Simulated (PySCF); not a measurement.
Job file and geometry (Å, from GFN2-xTB) of an NMR shielding run on `CC[C@@H]1CC[C@H]1S(=O)(=O)O`, C₆H₁₂O₃S, PySCF, GIAO PBE0/pcSseg-1 NMR shielding, non-relativistic, gas phase; density fitting, a coarse starting grid and PySCF grid level 2 are the driver's defaults:

```
$ OMP_NUM_THREADS=1 python probes_run.py task.json out

{"job": {"kind": "nmr", "xc": "PBE0", "basis": "pcSseg-1"}, "charge": 0, "multiplicity": 1}
C      2.749781     0.208590     0.530598
C      1.557851     0.447044    -0.389526
C      0.281445    -0.138835     0.194332
C      0.126152    -1.673420     0.182014
C     -1.252020    -1.514451    -0.482065
C     -0.986442    -0.021386    -0.652151
S     -2.219496     0.989820     0.171785
O     -3.413599     1.106860    -0.612682
O     -2.336624     0.603423     1.539353
O     -1.484510     2.438277     0.104349
H      2.587142     0.689620     1.491559
H      2.893372    -0.855682     0.700077
H      3.658600     0.613737     0.092923
H      1.752753    -0.003407    -1.366013
H      1.415456     1.520139    -0.535039
H      0.097293     0.281118     1.184736
H      0.852420    -2.162912    -0.463879
H      0.128022    -2.155386     1.155234
H     -2.084230    -1.692079     0.195952
H     -1.409379    -2.075286    -1.400738
H     -0.886618     0.361853    -1.660959
H     -2.037780     3.051747    -0.381495
```

Q: What does the program print?

A: 
```
coarse grid: 18840 points
cycle   1  E = -858.5454331136  dE =  2.225e+00  |g| = 1.245e+00  |ddm| = 4.416e+00
cycle   2  E = -858.0455066099  dE =  4.999e-01  |g| = 2.092e+00  |ddm| = 2.579e+00
cycle   3  E = -858.8144614164  dE = -7.690e-01  |g| = 2.520e-01  |ddm| = 1.819e+00
cycle   4  E = -858.8261960860  dE = -1.173e-02  |g| = 8.813e-02  |ddm| = 2.666e-01
cycle   5  E = -858.8274530613  dE = -1.257e-03  |g| = 2.650e-02  |ddm| = 7.274e-02
cycle   6  E = -858.8275942953  dE = -1.412e-04  |g| = 6.701e-03  |ddm| = 2.745e-02
cycle   7  E = -858.8276024560  dE = -8.161e-06  |g| = 2.424e-03  |ddm| = 6.995e-03
final grid: 177088 points
cycle   8  E = -858.9213562558  dE = -4.850e-05  |g| = 1.399e-02  |ddm| = 4.053e-02
cycle   9  E = -858.9213076035  dE =  4.865e-05  |g| = 2.065e-02  |ddm| = 3.123e-02
cycle  10  E = -858.9213977367  dE = -9.013e-05  |g| = 2.696e-03  |ddm| = 1.942e-02
cycle  11  E = -858.9213990775  dE = -1.341e-06  |g| = 4.702e-04  |ddm| = 2.334e-03
cycle  12  E = -858.9213991130  dE = -3.541e-08  |g| = 2.019e-04  |ddm| = 5.326e-04
cycle  13  E = -858.9213991205  dE = -7.534e-09  |g| = 5.496e-05  |ddm| = 1.890e-04
cycle  14  E = -858.9213991210  dE = -4.939e-10  |g| = 2.121e-05  |ddm| = 5.597e-05
converged SCF energy = -858.9213991210

GIAO shielding tensors (ppm)
atom      isotropic    diamagn.    paramagn.     s11        s22        s33       span
  0 C      173.918     246.282     -72.363    159.866    173.554    188.334     28.468
  1 C      153.666     247.278     -93.612    143.474    147.227    170.297     26.823
  2 C      148.701     251.583    -102.881    134.206    146.085    165.813     31.607
  3 C      163.034     251.336     -88.303    146.281    161.767    181.053     34.772
  4 C      169.132     253.227     -84.095    157.809    165.671    183.915     26.106
  5 C      121.415     258.372    -136.956     97.403    112.403    154.440     57.038
  6 S      167.121    1050.231    -883.110     41.054    146.951    313.358    272.304
  7 O      112.999     397.029    -284.030     70.004    114.797    154.195     84.191
  8 O      122.405     402.749    -280.344     87.621    127.290    152.305     64.683
  9 O      138.304     395.315    -257.011     51.271     71.624    292.016    240.745
 10 H       30.952      29.896       1.056     26.240     29.378     37.239     10.998
 11 H       30.774      30.005       0.770     25.927     30.333     36.063     10.136
 12 H       30.589      27.746       2.843     25.742     27.447     38.577     12.835
 13 H       30.444      32.920      -2.476     25.996     30.518     34.820      8.824
 14 H       29.873      32.474      -2.601     24.767     30.148     34.706      9.939
 15 H       29.054      35.804      -6.750     25.704     29.396     32.063      6.358
 16 H       30.201      32.733      -2.531     26.516     29.037     35.050      8.534
 17 H       29.454      31.704      -2.250     25.823     27.048     35.491      9.667
 18 H       29.224      31.627      -2.403     25.577     28.677     33.418      7.840
 19 H       29.496      31.098      -1.602     25.358     26.578     36.551     11.193
 20 H       28.566      34.741      -6.175     26.143     29.288     30.267      4.123
 21 H       27.370      30.032      -2.662     21.806     22.875     37.428     15.622
```

Size and cost of the density-fitted run: 237 basis functions, 3.6 min wall time on 1 thread of an Intel Xeon, shared host; peak memory 1.1 GiB.
